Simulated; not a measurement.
Species: Tm I. Configuration: [Xe] 4f13 6s1.75 7s0.25 (fractional occupations, a model configuration).

All-electron calculation, Dirac Kohn-Sham, PBEsol, spin-unpolarised, spherical densities, finite nucleus; open shells are shared between the two j in proportion to 2j + 1; Fermi nuclear charge, rms radius 5.2256 fm. Program: a radial shooting solver on a logarithmic mesh with Libxc functionals.

Energy parts (eV):
total: -369431.75
kinetic: 408933.67
electron-nucleus: -915704.91
Hartree: 145026.98
exchange-correlation: -7687.48

Orbitals (lengths in bohr, moments of r in powers of bohr; r(max) is where P^2 peaks):
| orbital | occ. | eigenvalue (eV) | r(max) | <r^2> | <r> |
|---|---|---|---|---|---|
| 1s1/2 | 2 | -59180.79 | 0.01262 | 0.0005489 | 0.02002 |
| 2s1/2 | 2 | -9980.436 | 0.07210 | 0.008462 | 0.08433 |
| 2p1/2 | 2 | -9515.214 | 0.05403 | 0.006091 | 0.07009 |
| 2p3/2 | 4 | -8535.639 | 0.06036 | 0.007307 | 0.07748 |
| 3s1/2 | 2 | -2243.502 | 0.2036 | 0.05576 | 0.2206 |
| 3p1/2 | 2 | -2038.370 | 0.1912 | 0.05151 | 0.2103 |
| 3p3/2 | 4 | -1831.556 | 0.2044 | 0.05831 | 0.2242 |
| 3d3/2 | 4 | -1480.769 | 0.1611 | 0.04579 | 0.1973 |
| 3d5/2 | 6 | -1435.553 | 0.1647 | 0.04767 | 0.2016 |
| 4s1/2 | 2 | -442.4118 | 0.4648 | 0.2802 | 0.4979 |
| 4p1/2 | 2 | -359.8924 | 0.4665 | 0.2921 | 0.5062 |
| 4p3/2 | 4 | -313.1341 | 0.4946 | 0.3300 | 0.5383 |
| 4d3/2 | 4 | -177.2143 | 0.4962 | 0.3714 | 0.5652 |
| 4d5/2 | 6 | -168.7079 | 0.5053 | 0.3864 | 0.5766 |
| 5s1/2 | 2 | -54.2834 | 1.092 | 1.710 | 1.231 |
| 5p1/2 | 2 | -32.0173 | 1.193 | 2.215 | 1.393 |
| 5p3/2 | 4 | -26.2866 | 1.283 | 2.608 | 1.510 |
| 4f5/2 | 5.57143 | -4.7754 | 0.4928 | 0.8864 | 0.7974 |
| 6s1/2 | 1.75 | -4.5798 | 3.271 | 16.96 | 3.859 |
| 4f7/2 | 7.42857 | -3.5786 | 0.4984 | 0.9594 | 0.8218 |
| 7s1/2 | 0.25 | -0.6136 | 12.10 | 187.8 | 12.98 |

The highest occupied level is 7s1/2 at -0.614 eV. The density falls to 0.001 e/bohr^3 at r = 4.91 bohr.

The run behind this took 0.29 s (wall time) on one thread (processor not recorded).
